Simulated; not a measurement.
The numbers below are computed, except where a source is named.
Neutral rutherfordium inside a hard spherical wall (all orbitals vanish at R), configuration held at [Rn] 5f14 6d2 7s2 and not refilled when levels cross. Code: a radial shooting solver on a logarithmic mesh with Libxc functionals. Model: scalar-relativistic Kohn-Sham, LDA (Slater exchange, Perdew-Wang correlation), spin-polarised, spherical densities, finite nucleus; open shells are filled with parallel spins first (spin-orbit coupling, left out, can overturn this in heavy ions); Fermi nuclear charge, rms radius 5.95 fm (estimated from 0.836 A^(1/3) + 0.57 fm). Eigenvalues in eV for spin up, with the zero of energy where the potential of the charges vanishes at infinity; a dash marks a level that is unbound or too diffuse for the functional's potential to be trusted. A positive occupied level is held by the wall or, in an anion where self-interaction has pushed it up, behind a barrier. The pressure on the wall is -dE/dV.

| R (bohr) | E (hartree) | kinetic (hartree) | e(6p) | e(5f) | e(7s) | e(6d) | e(7p, empty) | e(7d, empty) | pressure (GPa) |
|---|---|---|---|---|---|---|---|---|---|
| free | -38442.6845 | 48060.302 | -33.785 | -17.527 | -6.320 | -2.647 | -1.395 | - | 0 |
| 20 | -38442.6845 | 48060.302 | -33.785 | -17.527 | -6.320 | -2.647 | -1.395 | 0.784 | < 0.0001 |
| 12 | -38442.6844 | 48060.304 | -33.770 | -17.511 | -6.310 | -2.635 | -1.344 | 1.970 | 0.00180 |
| 10 | -38442.6836 | 48060.310 | -33.705 | -17.445 | -6.265 | -2.579 | -1.194 | 3.014 | 0.0214 |
| 8 | -38442.6770 | 48060.362 | -33.377 | -17.106 | -6.020 | -2.291 | -0.584 | 5.428 | 0.297 |
| 7 | -38442.6621 | 48060.463 | -32.890 | -16.599 | -5.619 | -1.849 | 0.276 | 7.920 | 1.18 |
| 6 | -38442.6163 | 48060.730 | -31.885 | -15.545 | -4.664 | -0.892 | 2.152 | 12.405 | 4.98 |
| 5 | -38442.4705 | 48061.448 | -29.921 | -13.446 | -2.284 | 1.188 | 6.511 | 21.164 | 23.4 |
| 3.5 | -38441.2419 | 48066.790 | -22.461 | -5.091 | 12.338 | 11.133 | 30.541 | 59.339 | 398 |
| 3 | -38439.5520 | 48074.051 | -15.947 | 2.182 | 28.650 | 20.713 | 54.682 | 92.598 | 1360 |
| 2 | -38419.8098 | 48152.096 | 35.063 | 49.414 | 163.00 | 93.581 | 226.45 | 301.25 | 31800 |

Cost: 11 timed runs behind this needed 0.35 to 0.43 s of wall time each (median 0.39 s), on one thread (processor not recorded).
